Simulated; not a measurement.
Geometry optimisation, DFT PBE, scalar-relativistic, plane waves, PAW.

Input file:

```yaml
crystal:
  lattice:
    - [5.048742, 0.0, 0.0]
    - [2.524371, 4.372339, 0.0]
    - [0.0, 0.0, 17.776426]
  atoms:
    - { symbol: H, position: [0.16666668, 0.16666667, 0.05625428] }
    - { symbol: H, position: [0.66666673, 0.16666667, 0.05625428] }
    - { symbol: H, position: [0.16666669, 0.6666667, 0.05625428] }
    - { symbol: H, position: [0.66666673, 0.6666667, 0.05625428] }
    - { symbol: C, position: [0.16666668, 0.16666667, 0.11813398] }
    - { symbol: C, position: [0.66666673, 0.16666667, 0.11813398] }
    - { symbol: C, position: [0.16666669, 0.6666667, 0.11813398] }
    - { symbol: C, position: [0.66666673, 0.6666667, 0.11813398] }
    - { symbol: C, position: [-0.16666667, 0.33333335, 0.14712097] }
    - { symbol: C, position: [0.33333337, 0.33333335, 0.14712097] }
    - { symbol: C, position: [-0.16666666, 0.83333337, 0.14712097] }
    - { symbol: C, position: [0.33333338, 0.83333337, 0.14712097] }
    - { symbol: C, position: [-0.16666667, 0.33333335, 0.23408195] }
    - { symbol: C, position: [0.33333337, 0.33333335, 0.23408195] }
    - { symbol: C, position: [-0.16666666, 0.83333337, 0.23408195] }
    - { symbol: C, position: [0.33333338, 0.83333337, 0.23408195] }
    - { symbol: C, position: [0.0, 0.0, 0.26306894] }
    - { symbol: C, position: [0.50000004, 0.0, 0.26306894] }
    - { symbol: C, position: [1.0e-08, 0.50000002, 0.26306894] }
    - { symbol: C, position: [0.50000005, 0.50000002, 0.26306894] }
    - { symbol: H, position: [0.50000004, 0.0, 0.32494865] }
    - { symbol: H, position: [1.0e-08, 0.50000002, 0.32494865] }
    - { symbol: H, position: [0.50000005, 0.50000002, 0.32494865] }
    - { symbol: Si, position: [0.83333341, 0.50000002, 0.39189124] }
    - { symbol: H, position: [1.33333346, 0.6666667, 0.30750982] }
    - { symbol: H, position: [0.94941816, 0.7173154, 0.41563054] }
    - { symbol: H, position: [0.4999318, 0.61609284, 0.41563054] }
basis:
  ecutwfc: 420.0
kpoints:
  mp_grid: { grid: [3, 3, 1] }
hamiltonian:
  xc: pbe
  pseudopotentials: { kind: paw, paw: { folder: soft_1 } }
scf:
  occupations: { method: gaussian, width: 0.02 }
  lower_state_search: "off"
relax:
  f_tol: 0.03
  max_steps: 60
  adjacent_minimum: "off"
  constraints: [{ sites: [0, 1, 2, 3, 4, 5, 6, 7, 8, 9, 10, 11] }]
```

Command:

```bash
$ dft run input.yaml --threads 2 --pin off --max-ram 5120MiB --backend cpu --events-out ev --progress --plain --runs-dir out
```

Problem. Where does it end, and by what steps?

Solution. The forces met the threshold. The force dipped under the threshold on the way, but the program's further checks kept it going. Limits of this set-up: thin slab, slab without dipole correction. After 20 steps the energy has fallen by 8.121 eV; H25 moved furthest, 1.71 Å. Parted: C20–H25 (1.15 → 2.75 Å), H22–Si24 (1.46 → 2.05 Å). Joined: C17–H25 (1.86 → 1.11 Å).

| step | energy less start (eV) | largest force component (eV/Å) | accepted |
| --- | --- | --- | --- |
| 0 | 0.0000 | 5.681 | yes |
| 1 | -1.7927 | 3.549 | yes |
| 2 | -2.9070 | 2.442 | yes |
| 3 | -3.9039 | 3.384 | yes |
| 4 | -4.9408 | 4.013 | yes |
| 5 | -5.9582 | 3.797 | yes |
| 6 | -6.7535 | 2.519 | yes |
| 7 | -7.3559 | 1.818 | yes |
| 8 | -7.7777 | 1.188 | yes |
| 9 | -8.0231 | 0.533 | yes |
| 10 | -8.1021 | 0.093 | yes |
| 11 | -8.1156 | 0.114 | yes |
| 12 | -8.1190 | 0.036 | yes |
| 13 | -8.1001 | 0.759 | no |
| 14 | -8.1198 | 0.021 | yes |
| 15 | -8.1204 | 0.077 | yes |
| 16 | -8.1207 | 0.054 | yes |
| 17 | -8.1211 | 0.011 | yes |
| 18 | -8.1211 | 0.011 | yes |
| 19 | -8.1213 | 0.006 | yes |
| 20 | -8.1214 | 0.016 | yes |

```xyz
27
Lattice="5.0487 0.0000 0.0000 2.5244 4.3723 0.0000 0.0000 0.0000 17.7764" Properties=species:S:1:pos:R:3
H 1.262 0.729 1.000
H 3.787 0.729 1.000
H 2.524 2.915 1.000
H 5.049 2.915 1.000
C 1.262 0.729 2.100
C 3.787 0.729 2.100
C 2.524 2.915 2.100
C 5.049 2.915 2.100
C 0.000 1.457 2.615
C 2.524 1.457 2.615
C 1.262 3.644 2.615
C 3.787 3.644 2.615
C -0.003 1.456 4.171
C 2.527 1.455 4.168
C 1.262 3.647 4.172
C 3.787 3.644 4.166
C 0.002 0.000 4.659
C 2.523 -0.001 4.660
C 1.263 2.186 4.633
C 3.785 2.188 4.658
H 2.522 0.005 5.767
H 1.276 2.166 5.776
H 3.785 2.185 5.765
Si 6.401 2.069 7.819
H 7.574 4.372 5.765
H 6.714 3.574 7.745
H 4.891 2.356 7.756
```

Whether the end is a true minimum wasn't checked by a vibrational analysis.

Run time: 71 s on 2 threads of Arm Neoverse V2 (shared host), peak memory 0.61 GiB.
